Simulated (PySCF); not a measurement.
cadmium atom (Cd), singlet (core potentials on Cd).

Here is a job for PySCF.
```python
from pyscf import gto, scf, dft

mol = gto.M(
    atom='''
Cd    0.000000    0.000000    0.000000
''',
    basis='def2-sv(p)',
    ecp={'Cd': 'def2-sv(p)'},
    charge=0,
    spin=0,
    verbose=4,
)

mf = dft.RKS(mol)
mf.xc = 'blyp'
mf.kernel()
```

### Question
What does this run give for the number of basis functions, total energy, HOMO-LUMO gap, dipole moment, HOMO energy?

### Answer

```
Item                             Result
-------------------------  ------------
number of basis functions            24
total energy               -167.7104 Eh
HOMO-LUMO gap                   4.60 eV
dipole moment                    0.00 D
HOMO energy                    -5.63 eV
```
